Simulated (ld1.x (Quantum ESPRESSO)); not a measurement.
**ytterbium (Yb): PAW pseudisation with LDA (PZ), scalar-relativistic reference atom.**

| Quantity | Value |
| --- | --- |
| Element | ytterbium (Yb) |
| Generator | ld1.x (Quantum ESPRESSO) 7.5 |
| Type | PAW |
| Functional | LDA (PZ) |
| Relativity | scalar-relativistic |
| Frozen core | [Kr] |
| Valence charge | 34 |
| Reference configuration | 4d10 4f14 5s2 5p6 5d0 6s0 6p0 (charge +2) |
| Partial waves | 5s (bound): rcut 1.65, rcutus 2.20 bohr; 6s (bound, empty): rcut 1.65, rcutus 2.20 bohr; 5p (bound): rcut 2.10, rcutus 2.35 bohr; 6p (bound, empty): rcut 2.10, rcutus 2.35 bohr; 4d (bound): rcut 0.90, rcutus 1.00 bohr; 5d (bound, empty): rcut 0.90, rcutus 1.00 bohr; 4f (bound): rcut 0.85, rcutus 0.90 bohr; 4f channel at 0.65 Ry: rcut 0.85, rcutus 0.90 bohr |
| Local potential | all-electron potential smoothed inside 0.80 bohr (lloc = -2) |
| Core correction | Bessel-smoothed model core, default radius (core density twice the valence density) |
| Augmentation charge | PSQ, inside the norm-conserving radii |

All-electron outer shells of the reference configuration (LDA (PZ), scalar-relativistic, ld1.x):

```tsv
shell	level (eV)	outermost node (bohr)	outermost maximum (bohr)
4s	-473.70	0.26	0.46
4p	-352.27	0.26	0.48
4d	-192.47	0.24	0.49
5s	-70.01	0.58	1.07
5p	-42.42	0.62	1.24
4f	-17.96	–	0.49
6s	-15.26	1.45	2.83
5d	-13.57	0.70	1.87
6p	-10.30	1.74	3.58
```

Question: Is the overlap operator S = 1 + Σ q|β⟩⟨β| positive definite (Bessel basis up to 400 Ry)?

Answer: No: its lowest eigenvalue is -0.563, in the p channel, so the generalised eigenproblem breaks down once the basis is large enough.

Its largest configuration-test error is +3.5 meV (4d10 4f14 5s2 5p6 5d0 6s1 6p0). Test run stopped at test 3 of 9 (negative rho).

The ghost test of this file was not conclusive. Its overlap operator is not positive definite in a basis up to 400 Ry (lowest eigenvalue s -0.07, p -0.56), so the file is unfit for use: the generalised eigenproblem breaks down once the basis is large enough, and its test numbers describe a broken file.

Cost: the calculation behind this needed 2.2 s on one thread (processor not recorded).
